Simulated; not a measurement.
Si3C⁻. Total charge -1; doublet. Geometry r2SCAN-D4/def2-TZVP, that of the neutral singlet.

```xyz
4

Si   -1.397    0.784    0.876
Si    0.223   -0.896    0.778
Si    0.292    0.914   -0.732
C     0.881   -0.802   -0.921
```

At PBE-D4/def2-TZVPD, r2SCAN-D4/def2-TZVPD the highest occupied level of the charge -1 doublet lies above zero (up to 0.42 eV). Its loss leaves the charge 0 singlet, which lies 2.05 eV higher (vertical, at PBE-D4/def2-TZVPD), but this difference is unsure: the singlet is doubtful (at the level of its geometry, restricted singlet, unstable towards broken spin symmetry). The structure comes from a short search, and lower isomers may exist.

(1) Estimate the α-spin orbital energies around the gap (eV) with PBE-D4/def2-TZVPD, r2SCAN-D4/def2-TZVPD, PBE0-D4/def2-TZVPD.

Answers

(1) 
```json
{"orbital": "HOMO−5", "PBE-D4/def2-TZVPD": "-3.27", "r2SCAN-D4/def2-TZVPD": "-3.55", "PBE0-D4/def2-TZVPD": "-4.45"}
{"orbital": "HOMO−4", "PBE-D4/def2-TZVPD": "-2.28", "r2SCAN-D4/def2-TZVPD": "-2.60", "PBE0-D4/def2-TZVPD": "-3.43"}
{"orbital": "HOMO−3", "PBE-D4/def2-TZVPD": "-1.89", "r2SCAN-D4/def2-TZVPD": "-2.12", "PBE0-D4/def2-TZVPD": "-2.84"}
{"orbital": "HOMO−2", "PBE-D4/def2-TZVPD": "-1.62", "r2SCAN-D4/def2-TZVPD": "-1.82", "PBE0-D4/def2-TZVPD": "-2.52"}
{"orbital": "HOMO−1", "PBE-D4/def2-TZVPD": "-0.03", "r2SCAN-D4/def2-TZVPD": "-0.20", "PBE0-D4/def2-TZVPD": "-0.92"}
{"orbital": "HOMO", "PBE-D4/def2-TZVPD": "0.42", "r2SCAN-D4/def2-TZVPD": "0.13", "PBE0-D4/def2-TZVPD": "-0.49"}
{"orbital": "LUMO", "PBE-D4/def2-TZVPD": "0.77", "r2SCAN-D4/def2-TZVPD": "0.81", "PBE0-D4/def2-TZVPD": "1.42"}
{"orbital": "LUMO+1", "PBE-D4/def2-TZVPD": "2.20", "r2SCAN-D4/def2-TZVPD": "2.37", "PBE0-D4/def2-TZVPD": "2.89"}
{"orbital": "LUMO+2", "PBE-D4/def2-TZVPD": "2.74", "r2SCAN-D4/def2-TZVPD": "2.89", "PBE0-D4/def2-TZVPD": "3.40"}
{"orbital": "LUMO+3", "PBE-D4/def2-TZVPD": "3.26", "r2SCAN-D4/def2-TZVPD": "3.81", "PBE0-D4/def2-TZVPD": "3.76"}
{"orbital": "LUMO+4", "PBE-D4/def2-TZVPD": "3.52", "r2SCAN-D4/def2-TZVPD": "4.06", "PBE0-D4/def2-TZVPD": "3.99"}
{"orbital": "LUMO+5", "PBE-D4/def2-TZVPD": "3.93", "r2SCAN-D4/def2-TZVPD": "4.51", "PBE0-D4/def2-TZVPD": "4.40"}
{"orbital": "β HOMO", "PBE-D4/def2-TZVPD": "0.16", "r2SCAN-D4/def2-TZVPD": "0.02", "PBE0-D4/def2-TZVPD": "-0.72"}
{"orbital": "β LUMO", "PBE-D4/def2-TZVPD": "0.84", "r2SCAN-D4/def2-TZVPD": "0.84", "PBE0-D4/def2-TZVPD": "1.48"}
```

Wall-clock times with 4 atoms in the input: PBE-D4/def2-TZVPD single point, 2.6 s; PBE0-D4/def2-TZVPD single point, 7.5 s; r2SCAN-D4/def2-TZVPD single point, 13 s. They ran on 4 threads of Arm Neoverse V2. Launch command: `dft run in.yaml --threads 4 --pin off --events-out ev --progress --plain --max-ram 3916MiB`. This isn't a like-for-like benchmark. The hosts were shared, and the program was a development build.
